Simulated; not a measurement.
`CB([SiH3])Cl` + H₂S → `CB([SiH3])S` + HCl at 600 K and 1 bar (ligand exchange at a B–Cl bond).

Gas-phase electronic energies from the program, PBE0-D4/def2-TZVP geometries. CCSD(T)/CBS adds triple-zeta CCSD(T) − MP2 to the extrapolated MP2 energy (def2 sets, frozen cores). This one scheme is used for every species. Each species was taken in one conformer, which may not be the lowest.

| species | CCSD(T)/CBS energy (Eh) | H − E (kJ/mol) | S (J/(mol·K)) |
| --- | --- | --- | --- |
| `CB([SiH3])Cl` | -815.34368 | 232.8 | 447.5 |
| H₂S | -398.97279 | 60.8 | 230.9 |
| `CB([SiH3])S` | -753.93554 | 261.1 | 448.1 |
| HCl | -460.38127 | 35.4 | 207.2 |

H − E and S are ideal-gas, rigid-rotor, harmonic terms from PBE0-D4/def2-TZVP, for one conformer and one mirror image of each species. 1 Eh = 2625.50 kJ/mol, R = 8.31446 J/(mol·K).

Question: By hand: ΔE, ΔH, ΔS and ΔG.

Answer: ΔE = (-753.93554) + (-460.38127) − (-815.34368) − (-398.97279) = -0.00034 Eh = -0.9 kJ/mol. Δ(H − E) = 261.1 + 35.4 − 232.8 − 60.8 = 2.9, so ΔH = 2.0 kJ/mol. ΔS = 448.1 + 207.2 − 447.5 − 230.9 = -23.1 J/(mol·K). ΔG = 2.0 − 600 × (-23.1)/1000 = 15.9 kJ/mol.

Question: By hand: the equilibrium constant, and the temperature at which ΔG would vanish if ΔH and ΔS stayed fixed.

Answer: log₁₀ K = −ΔG/(RT ln 10) = -1.4. ΔH and −TΔS have one sign here, so there is no such temperature.

TΔS isn't small against ΔH here. A doubt of 5 kJ/mol in ΔE shifts log₁₀ K by 0.4 here. Other conformers and mirror images would add mixing entropy, several J/(mol·K) or more a flexible species. Modes under 60 cm⁻¹, often nearly free rotors, make the harmonic entropy too high. These are equilibria of isolated gas molecules and say nothing of rates. Largest T1 diagnostic: 0.014 (customary marks: 0.02 for closed shells, 0.045 for open ones).

Wall times of runs on species here (2 to 11 atoms): PBE0-D4/def2-TZVP relaxation (4 runs), 0.6 s to 4.2 min each; PBE0-D4/def2-TZVP vibrational analysis (4 runs), 1.5 s to 7.9 min each. They ran on 2 threads of AMD EPYC 7R32 (where recorded). Some hosts were shared, so the times are rough. The program was a development build.
